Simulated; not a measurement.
## Energy profile

The step: SiNH₅O ([NH2][SiH2][OH]) + CH₄ → CH₇NSi ([CH3][SiH2][NH2]) + H₂O; bonds formed: Si1–C7, O2–H6; bonds broken: Si1–O2, H6–C7 (atoms numbered as in the saddle structure below).

```
13
angstrom
Si -0.1206 -0.7075 -0.0037
O -1.3444 0.6597 0.5046
H 1.1451 -1.3198 -0.5347
H -1.1952 -1.4118 -0.7454
N 0.2319 -1.0213 1.6494
H -0.5682 1.0169 -0.3761
C 0.4493 0.9416 -1.3048
H -1.0898 1.0882 1.3294
H 0.9861 -1.6472 1.8765
H -0.4396 -0.9427 2.3949
H 0.0291 1.9133 -1.6065
H 1.4764 1.1144 -0.9848
H 0.4398 0.3160 -2.1987
```

Electronic energies by CCSD(T) at an estimated basis limit (MP2 extrapolated from triple and quadruple zeta, plus CCSD(T) − MP2 in triple zeta), on PBE0-D4/def2-TZVP structures; CH9NOSi, singlet; no counterpoise correction. Basis: def2-TZVPP and def2-QZVPP; cores frozen in the correlated methods. Extrapolation: Hartree–Fock as exp(−7.88 √X), correlation as X^−2.97.

Q: Give the profile in kcal/mol, counted from the separated reactants. (Judge from chemistry; the value comes from the calculation.)

A: Computed:
```csv
point,kcal/mol
"separated: SiNH5O (linked as [NH2][SiH2][OH]; Si1, O2, H3, H4, N5, H8, H9, H10; singlet) + CH4 (H6, C7, H11, H12, H13; singlet)",0.00
start structure,-0.98
saddle,67.47
end structure,20.47
"separated: CH7NSi (linked as [CH3][SiH2][NH2]; Si1, H3, H4, N5, C7, H9, H10, H11, H12, H13; singlet) + H2O (O2, H6, H8; singlet)",26.41
```

No T1 diagnostic of these runs exceeds 0.011.

For scale, one of the runs: CCSD(T)/def2-TZVPP, 261 basis functions, launched by `dft run in.yaml --threads 4 --pin off --events-out ev --progress --plain --max-ram 9574MiB`. Hardware: 4 CPU threads of an Arm Neoverse V1, shared host. Wall time 2.6 min; peak host memory 6.3 GiB.
